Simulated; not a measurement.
One change: `C[O][Ga]([OH])[OH]` becomes `[OH][Ga]([OH])[CH2]F`.

PBE0-D4/def2-TZVP geometries, multiplicity 1. Each molecule was computed in one conformer, which needn't be the lowest.

Scalar relativity is left out up to krypton.

| property | `C[O][Ga]([OH])[OH]` |
| --- | --- |
| size of the dipole moment (B3LYP/def2-TZVPP) / D | 0.20 |
| LUMO energy (PBE0/def2-TZVPP) / eV | -0.81 |
| size of the dipole moment (ωB97M-V/def2-TZVPP) / D | 0.20 |
| HOMO energy (PBE0/def2-TZVPP) / eV | -7.98 |
| size of the dipole moment (PBE/def2-TZVPP) / D | 0.20 |
| LUMO energy (B3LYP/def2-TZVPP) / eV | -1.19 |

Problem. What does the change do to each property? (An estimate is asked.)

Solution. The program gave:
| property | `[OH][Ga]([OH])[CH2]F` | shift |
| --- | --- | --- |
| size of the dipole moment (B3LYP/def2-TZVPP) / D | 0.68 | 0.48 |
| LUMO energy (PBE0/def2-TZVPP) / eV | -0.36 | 0.45 |
| size of the dipole moment (ωB97M-V/def2-TZVPP) / D | 0.66 | 0.46 |
| HOMO energy (PBE0/def2-TZVPP) / eV | -8.40 | -0.42 |
| size of the dipole moment (PBE/def2-TZVPP) / D | 0.63 | 0.43 |
| LUMO energy (B3LYP/def2-TZVPP) / eV | -0.74 | 0.45 |

With PBE0 the HOMO falls by 0.42 eV and the LUMO rises by 0.45 eV, so the gap widens by about 0.87 eV. PBE moves the HOMO by -0.52 eV and ωB97M-V by -0.28 eV. Dipoles are sizes alone; their direction can turn.

B3LYP here is the variant with VWN-RPA as its local correlation; programs differ in this.

Positive LUMOs are unbound, so they and the gaps depend on the basis.

Wall-clock times of runs on species here (9 to 10 atoms): PBE0-D4/def2-TZVPP single point (2 runs), 2.4 to 4.5 s each on 2 to 4 threads; wB97M-V/def2-TZVPP single point (2 runs), 9 to 16 s each on 2 to 4 threads; PBE0-D4/def2-TZVP relaxation (2 runs), 20 to 23 s each on 2 to 4 threads, plus one NVIDIA H100 GPU for one of the runs. They ran on AMD EPYC 7R13 or Arm Neoverse V2. The hosts and some GPUs were shared, and the program was a development build.
